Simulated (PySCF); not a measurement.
H₆GeSi, triplet, at the geometry of the source list (a higher spin typed on purpose: for a closed-shell molecule this is an excited state); M062X/6-31G, IEF-PCM(water) in PySCF.

Here is a job for PySCF.
```python
from pyscf import gto, scf, dft, solvent

mol = gto.M(
    atom='''
Si   -1.209200    0.123700    0.017900
Ge    1.109300   -0.111600   -0.015500
H    -1.791100   -0.706700    1.072800
H    -1.579800    1.517800    0.265200
H    -1.781000   -0.289200   -1.264500
H     1.612900   -1.428100   -0.529700
H     1.848200    0.882800   -0.862400
H     1.790700    0.011300    1.316200
''',
    basis='6-31g',
    charge=0,
    spin=2,
    verbose=4,
)

mf = dft.UKS(mol)
mf.xc = 'm062x'
mf = mf.PCM()
mf.with_solvent.method = 'IEF-PCM'
mf.with_solvent.eps = 78.3553
mf.kernel()
```

Problem. What does PySCF print? Leave out banner, timings and long lists.

Solution. 
```
PySCF version 2.14.0

[INPUT] verbose = 4
[INPUT] num. atoms = 8
[INPUT] num. electrons = 52
[INPUT] charge = 0
[INPUT] spin (= nelec alpha-beta = 2S) = 2
[INPUT] symmetry False subgroup None
[INPUT] Mole.unit = angstrom
[INPUT] Symbol           X                Y                Z      unit          X                Y                Z       unit  Magmom
[INPUT]  1 Si    -1.209200000000   0.123700000000   0.017900000000 AA   -2.285056829824   0.233759121609   0.033826097630 Bohr   0.0
[INPUT]  2 Ge     1.109300000000  -0.111600000000  -0.015500000000 AA    2.096273189980  -0.210893435501  -0.029290754931 Bohr   0.0
[INPUT]  3 H     -1.791100000000  -0.706700000000   1.072800000000 AA   -3.384688461708  -1.335469452230   2.027298186433 Bohr   0.0
[INPUT]  4 H     -1.579800000000   1.517800000000   0.265200000000 AA   -2.985389331588   2.868226311865   0.501155368235 Bohr   0.0
[INPUT]  5 H     -1.781000000000  -0.289200000000  -1.264500000000 AA   -3.365602227850  -0.546508795224  -2.389558684513 Bohr   0.0
[INPUT]  6 H      1.612900000000  -1.428100000000  -0.529700000000 AA    3.047939266311  -2.698717878491  -1.000987928182 Bohr   0.0
[INPUT]  7 H      1.848200000000   0.882800000000  -0.862400000000 AA    3.492591823421   1.668250222766  -1.629699809825 Bohr   0.0
[INPUT]  8 H      1.790700000000   0.011300000000   1.316200000000 AA    3.383932571259   0.021353905208   2.487257525153 Bohr   0.0

nuclear repulsion = 176.209958270367
number of shells = 30
number of NR pGTOs = 160
number of NR cGTOs = 52
basis = 6-31g
ecp = {}

******** <class 'pyscf.solvent._attach_solvent.PCMUKS'> ********
method = PCMUKS
initial guess = minao
damping factor = 0
level_shift factor = 0
DIIS = <class 'pyscf.scf.diis.CDIIS'>
diis_start_cycle = 1
diis_space = 8
diis_damp = 0
SCF conv_tol = 1e-09
SCF conv_tol_grad = None
SCF max_cycles = 50
direct_scf = True
direct_scf_tol = 1e-13
number electrons alpha = 27  beta = 25
XC library pyscf.dft.libxc version 7.1.2
    S. Lehtola, C. Steigemann, M. J. T. Oliveira, and M. A. L. Marques,  SoftwareX 7, 1–5 (2018)
XC functionals = m062x
    Y. Zhao and D. G. Truhlar,  Theor. Chem. Acc. 120, 215 (2008)
    Y. Zhao and D. G. Truhlar,  Theor. Chem. Acc. 120, 215 (2008)
radial grids:
    Treutler-Ahlrichs [JCP 102, 346 (1995); DOI:10.1063/1.469408] (M4) radial grids

becke partition: Becke, JCP 88, 2547 (1988); DOI:10.1063/1.454033
pruning grids: <function nwchem_prune>
grids dens level: 3
symmetrized grids: False
atomic radii adjust function: <function treutler_atomic_radii_adjust>
small_rho_cutoff = 0
******** <class 'pyscf.solvent.pcm.PCM'> (In testing) ********

WARN: PCM is an experimental feature. It is still in testing.
Features and APIs may be changed in the future.

lebedev_order = 29 (302 grids per sphere)
eps = 78.3553
frozen = False
Set gradient conv threshold to 3.16228e-05
tot grids = 98672
PCM E_diel = -0.000580381730724229
Solvent Energy = -0.000580381730724229
init E= -2368.88547940287

PCM E_diel = -0.00746727719783976
Solvent Energy = -0.00746727719783976
cycle= 1 E= -2369.34802201814  delta_E= -0.463  |g|= 0.135  |ddm|= 8.62

PCM E_diel = -0.00350886206716671
Solvent Energy = -0.00350886206716671
cycle= 2 E= -2369.36220832142  delta_E= -0.0142  |g|= 0.064  |ddm|= 2.73

PCM E_diel = -0.00490954812396267
Solvent Energy = -0.00490954812396267
cycle= 3 E= -2369.36580262589  delta_E= -0.00359  |g|= 0.0129  |ddm|= 0.436

PCM E_diel = -0.00468784868261636
Solvent Energy = -0.00468784868261636
cycle= 4 E= -2369.36626697472  delta_E= -0.000464  |g|= 0.00537  |ddm|= 0.379

PCM E_diel = -0.00465434916645788
Solvent Energy = -0.00465434916645788
cycle= 5 E= -2369.36635246234  delta_E= -8.55e-05  |g|= 0.00259  |ddm|= 0.122

PCM E_diel = -0.00456839197171551
Solvent Energy = -0.00456839197171551
cycle= 6 E= -2369.36637129345  delta_E= -1.88e-05  |g|= 0.00098  |ddm|= 0.0823

PCM E_diel = -0.00454045043936641
Solvent Energy = -0.00454045043936641
cycle= 7 E= -2369.36637414759  delta_E= -2.85e-06  |g|= 0.000217  |ddm|= 0.0323

PCM E_diel = -0.00452960610511506
Solvent Energy = -0.00452960610511506
cycle= 8 E= -2369.36637441542  delta_E= -2.68e-07  |g|= 8.67e-05  |ddm|= 0.00992

PCM E_diel = -0.00452518804036611
Solvent Energy = -0.00452518804036611
cycle= 9 E= -2369.36637447441  delta_E= -5.9e-08  |g|= 3.49e-05  |ddm|= 0.00518

PCM E_diel = -0.00452306920707665
Solvent Energy = -0.00452306920707665
cycle= 10 E= -2369.36637448656  delta_E= -1.22e-08  |g|= 1.19e-05  |ddm|= 0.00261

PCM E_diel = -0.00452254732123244
Solvent Energy = -0.00452254732123244
cycle= 11 E= -2369.3663744882  delta_E= -1.64e-09  |g|= 6.26e-06  |ddm|= 0.00081

PCM E_diel = -0.00452244460386532
Solvent Energy = -0.00452244460386532
cycle= 12 E= -2369.36637448876  delta_E= -5.64e-10  |g|= 3.74e-06  |ddm|= 0.000419

PCM E_diel = -0.0045224675682382
Solvent Energy = -0.0045224675682382
Extra cycle  E= -2369.36637448889  delta_E= -1.31e-10  |g|= 2.92e-06  |ddm|= 0.000129
converged SCF energy = -2369.36637448889  <S^2> = 2.0050366  2S+1 = 3.0033558
```
